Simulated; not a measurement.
Spin polarisation of the 5f10 shell in the californium ion Cf+. Start: [Rn] 5f(up 5, down 5) 7s(up 0.5, down 0.5); electrons of 5f are moved from spin down to spin up, other shells keep equal spins. Method: scalar-relativistic Kohn-Sham, PBE, spin-polarised, spherical densities, finite nucleus; Fermi nuclear charge, rms radius of each element as measured or else 0.836 A^(1/3) + 0.57 fm; computed with a radial shooting solver on a logarithmic mesh with Libxc functionals.

moment (Bohr magnetons),E - E(0) (eV),e(5f up) (eV),e(5f down) (eV),7s down minus up (eV)
0,0.000,-10.708,-10.708,0.000
1,-0.139,-10.977,-10.420,0.066
2,-0.558,-11.228,-10.113,0.132
3,-1.255,-11.460,-9.787,0.199
4,-2.231,-11.672,-9.441,0.266

At moment 4 the spin-polarisation energy is -2.231 eV and the 5f exchange splitting 2.231 eV, that is 0.558 eV per Bohr magneton; E = -I m^2/4 would give I = 0.558 eV.

Timing: 5 timed runs behind this needed 0.35 to 0.36 s of wall time each (median 0.36 s), on one thread (processor not recorded).
